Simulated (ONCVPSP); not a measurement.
**Cutoff test, Am (Z = 95), ONCV**

americium, optimised norm-conserving Vanderbilt (ONCV), made with ONCVPSP 4.0.1 (LDA (Perdew-Wang 92), scalar-relativistic). Core [Xe] 4f14 5d10, reference 5f7 6s2 6p6 6d1 7s1. Waves: 6s+7s: rc 1.85 bohr, ncon 3, nbas 7, qcut 4.9 1/bohr, 2 projectors; 6p: rc 2.10 bohr, ncon 4, nbas 7, qcut 5.6 1/bohr, 1 projector; 6d: rc 4.00 bohr, ncon 4, nbas 9, qcut 3.2 1/bohr, 2 projectors, debl 0.25 Ha; 5f: rc 1.20 bohr, ncon 5, nbas 10, qcut 9.1 1/bohr, local. Local part: the f channel. Core correction: Teter function, fcfact 5.5, rcfact 1.3.

**Question.** For each optimised wave give the share of its norm inside rc, the residual kinetic energy above qcut (Ha) and the cutoffs (Ha) for errors of 10, 1, 0.1 and 0.01 mHa per electron.

**Answer.**

```json
{"wave": "6s", "norm inside rc": "0.858", "residual KE": "4.1e-04", "10 mHa": "8.4", "1 mHa": "11.1", "0.1 mHa": "37.1", "0.01 mHa": "76.1"}
{"wave": "7s", "norm inside rc": "0.039", "residual KE": "1.4e-04", "10 mHa": "6.3", "1 mHa": "9.8", "0.1 mHa": "12.5", "0.01 mHa": "31.1"}
{"wave": "6p", "norm inside rc": "0.754", "residual KE": "4.9e-05", "10 mHa": "8.5", "1 mHa": "12.3", "0.1 mHa": "14.8", "0.01 mHa": "30.4"}
{"wave": "6d", "norm inside rc": "0.623", "residual KE": "1.3e-05", "10 mHa": "2.7", "1 mHa": "3.6", "0.1 mHa": "4.5", "0.01 mHa": "6.0"}
{"wave": "d projector 2", "norm inside rc": "0.235", "residual KE": "3.0e-05", "10 mHa": "2.9", "1 mHa": "3.9", "0.1 mHa": "4.9", "0.01 mHa": "6.3"}
{"wave": "5f", "norm inside rc": "0.500", "residual KE": "2.4e-02", "10 mHa": "52.5", "1 mHa": "253.0", "0.1 mHa": "293.3", "0.01 mHa": "321.4"}
```

The occupied waves need 253 Ha and 293 Ha for 1 and 0.1 mHa. Note: ghosts flagged at negative energy: s at -1122.5 eV, p at -188.1 eV, d at -24.5 eV; GHOST(+) flagged for s at 78.7 eV. A true bound ghost makes a file unfit for plane-wave use. 1 of 4 tests not solved or not reliable.

The ONCVPSP run behind this took 6.3 s (wall time) on one thread (processor not recorded).
